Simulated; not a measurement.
The numbers below are computed, except where a source is named.
Neutral tennessine inside a hard spherical wall (all orbitals vanish at R), configuration held at [Rn] 5f14 6d10 7s2 7p5 and not refilled when levels cross. Level of theory: scalar-relativistic Kohn-Sham, PBEsol, spin-polarised, spherical densities, point nucleus; open shells are filled with parallel spins first (spin-orbit coupling, left out, can overturn this in heavy ions) (a radial shooting solver on a logarithmic mesh with Libxc functionals). Eigenvalues in eV for spin up, with the zero of energy where the potential of the charges vanishes at infinity; a dash marks a level that is unbound or too diffuse for the functional's potential to be trusted. A positive occupied level is held by the wall or, in an anion where self-interaction has pushed it up, behind a barrier. The pressure on the wall is -dE/dV.

R (bohr)	E (hartree)	kinetic (hartree)	e(6p)	e(6d)	e(7s)	e(7p)	e(7d, empty)	e(6f, empty)	pressure (GPa)
free	-53172.8184	76167.452	-102.91	-31.111	-25.462	-6.419	-	-	0
10	-53172.8182	76167.456	-102.89	-31.091	-25.443	-6.403	1.677	4.522	0.00782
7	-53172.8051	76167.565	-102.41	-30.620	-25.008	-6.010	3.704	7.665	0.835
3.5	-53171.1134	76175.836	-89.758	-18.894	-14.225	9.167	33.946	27.488	527
3	-53168.8000	76186.415	-80.855	-10.743	-5.388	23.430	57.485	39.788	1890
2.5	-53162.1967	76214.885	-63.758	5.979	15.668	56.887	106.86	64.405	8260
2	-53140.1754	76301.051	-28.164	46.258	75.792	146.63	223.85	122.12	46200

Cost: 7 timed runs behind this needed 0.39 to 0.43 s of wall time each (median 0.4 s), on one thread (processor not recorded).
